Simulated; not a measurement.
Isolated molecules relaxed with PBE0-D4/def2-TZVP; ΔE leaves out vibrations. CCSD(T)/CBS is the MP2 limit (def2-TZVPP, def2-QZVPP) plus CCSD(T) − MP2 in def2-TZVPP, frozen cores. Functionals use def2-TZVPP. def2 core potentials past Kr. For Te outer-core shells are correlated without core-valence functions, which leaves a few kJ/mol of doubt a bond. One conformer a species, not always the lowest.

Consider the formal exchange of groups at the Si–Te bond: `[CH3][AlH][Te][SiH3]` + `C[SiH](N)O` → `C[Si](N)(O)[SiH3]` + `[CH3][AlH][TeH]`.

| level | ΔE (kJ/mol) |
| --- | --- |
| B2PLYP | 69.8 |
| SCS-MP2/def2-TZVPP | 78.1 |
| HF/def2-QZVPP | 76.8 |
| SCS-MP2/def2-QZVPP | 80.8 |

(1) What does CCSD(T)/CBS give? (Best estimate.)

Largest T1 diagnostic among the species: 0.012.

## Answers

(1) The calculation gave: +73.1 kJ/mol. The listed levels differ from it by -3.3, 5.0, 3.7, 7.7 kJ/mol.

From PBE to PBE0 (25 % exact exchange), in def2-TZVPP and without D4, ΔE moves by +6.3 kJ/mol.

CCSD(T)/CBS has its own doubt, a few kJ/mol and more with outer-core shells, so smaller differences from it don't rank the levels.

Wall-clock times of runs on species here: PBE0-D4/def2-TZVP vibrational analysis (2 runs), 1.9 to 2.5 min each. They ran on 2 threads of Arm Neoverse V2 (where recorded). Some shared hosts; development build.
